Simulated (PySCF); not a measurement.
The scaffold SiH2(OH)-X carries different groups X. Isolated molecules, 0 K electronic values unless said otherwise. One relaxed conformer stands for each flexible species; it need not be the lowest. Strings in code marks are SMILES.

Level of theory: PBE-D3(BJ)/def2-TZVP // PBE0-D4/def2-TZVP (PySCF). Delta-SCF ions had no search for a lower state. Excitations are Tamm–Dancoff values on a coarser integration grid. The basis has no diffuse functions, so Rydberg states are missing or too high.

```
species                                                                      LUMO (eV)  vertical ionisation energy (Delta-SCF) (eV)  S1 excitation (TDA) (eV)  S1 oscillator strength
---------------------------------------------------------------------------  ---------  -------------------------------------------  ------------------------  ----------------------
X = H                                                                            -0.83                                        10.90                      6.50                     ___
X = methyl (`C[SiH2]O` (C–Si–O–H torsion 70°))                                     ___                                        10.29                       ___                     ___
X = isopropyl                                                                    -0.46                                         9.35                      6.08                   0.002
X = dimethylamino                                                                -0.23                                         8.38                       ___                   0.042
X = borono (`[SiH2](O)B(O)O`)                                                    -1.05                                            –                       ___                   0.005
X = hydroxymethyl (`OC[SiH2]O`)                                                    ___                                         9.38                       ___                   0.006
X = isocyano (`[C-]#[N+][SiH2]O`)                                                -1.74                                            –                      6.09                   0.012
X = cyanomethyl (`C([SiH2]O)C#N`)                                                -0.95                                          ___                      6.63                   0.008
X = methylamino (`CN[SiH2]O` (C–N–Si–O torsion 83°, N–Si–O–H torsion -73°))      -0.21                                          ___                      5.62                   0.029
X = thioformyl                                                                   -3.93                                         8.95                      2.04                   0.000
X = propynyl (`CC#C[SiH2]O`)                                                     -1.17                                          ___                      5.41                   0.001
X = AlH2 (`O[SiH2][AlH2]`)                                                       -2.86                                         9.02                      3.47                   0.007
```

Problem. Some entries are withheld; supply them.

Solution. 
- X = H, S1 oscillator strength: 0.002
- X = methyl (`C[SiH2]O` (C–Si–O–H torsion 70°)), LUMO (eV): -0.39
- X = methyl (`C[SiH2]O` (C–Si–O–H torsion 70°)), S1 excitation (TDA) (eV): 6.67
- X = methyl (`C[SiH2]O` (C–Si–O–H torsion 70°)), S1 oscillator strength: 0.008
- X = dimethylamino, S1 excitation (TDA) (eV): 5.22
- X = borono (`[SiH2](O)B(O)O`), S1 excitation (TDA) (eV): 6.00
- X = hydroxymethyl (`OC[SiH2]O`), LUMO (eV): -0.59
- X = hydroxymethyl (`OC[SiH2]O`), S1 excitation (TDA) (eV): 5.60
- X = cyanomethyl (`C([SiH2]O)C#N`), vertical ionisation energy (Delta-SCF) (eV): 10.42
- X = methylamino (`CN[SiH2]O` (C–N–Si–O torsion 83°, N–Si–O–H torsion -73°)), vertical ionisation energy (Delta-SCF) (eV): 9.00
- X = propynyl (`CC#C[SiH2]O`), vertical ionisation energy (Delta-SCF) (eV): 9.44
